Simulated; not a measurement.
Ir2(CO)8 unbridged (Ir2C8O8). Total charge 0; singlet. Geometry PBE-D4/def2-SVP; atoms count from 1.

```xyz
18

C     0.672   -2.639   -1.039
C    -0.543   -1.608    1.351
C    -2.447   -1.373   -0.788
C    -0.234   -0.151   -2.152
C     1.026    2.651   -0.642
C     0.748    1.361    2.467
C    -1.369    1.595    0.540
C     2.147    0.165    0.263
Ir   -0.536   -1.212   -0.552
Ir    0.536    1.212    0.552
O     1.321   -3.545   -1.358
O    -0.566   -1.889    2.474
O    -3.578   -1.556   -0.964
O    -0.071    0.445   -3.132
O     1.346    3.562   -1.282
O     0.908    1.536    3.602
O    -2.495    1.866    0.552
O     3.134   -0.422    0.108
```

In the def2 sets Ir takes a core potential; there is no spin–orbit coupling. Single mean-field runs in def2-TZVP are fitted with def2-universal-jkfit.

(1) Estimate the Mulliken populations from the PBE0/def2-TZVP orbitals of the program.

(2) And the Mayer bond orders between heavy atoms (over 0.3)?

Answers

(1) 
```csv
atom,charge (e),d electrons
C1,-0.06,–
C2,-0.02,–
C3,-0.06,–
C4,-0.02,–
C5,-0.06,–
C6,-0.06,–
C7,-0.02,–
C8,-0.02,–
Ir9,0.54,7.40
Ir10,0.54,7.40
O11,-0.10,–
O12,-0.10,–
O13,-0.10,–
O14,-0.10,–
O15,-0.10,–
O16,-0.10,–
O17,-0.10,–
O18,-0.10,–
```
Mulliken values depend strongly on the basis.

(2) C1–Ir9 1.00 (1.93 Å); C2–Ir9 0.94 (1.94 Å); C3–Ir9 1.00 (1.93 Å); C4–Ir9 0.94 (1.94 Å); C5–Ir10 1.00 (1.93 Å); C6–Ir10 1.00 (1.93 Å); C7–Ir10 0.94 (1.94 Å); C8–Ir10 0.94 (1.94 Å); C1–O11 2.26 (1.16 Å); C2–O12 2.27 (1.16 Å); C3–O13 2.26 (1.16 Å); C4–O14 2.27 (1.16 Å); C5–O15 2.26 (1.16 Å); C6–O16 2.26 (1.16 Å); C7–O17 2.27 (1.16 Å); C8–O18 2.27 (1.16 Å).
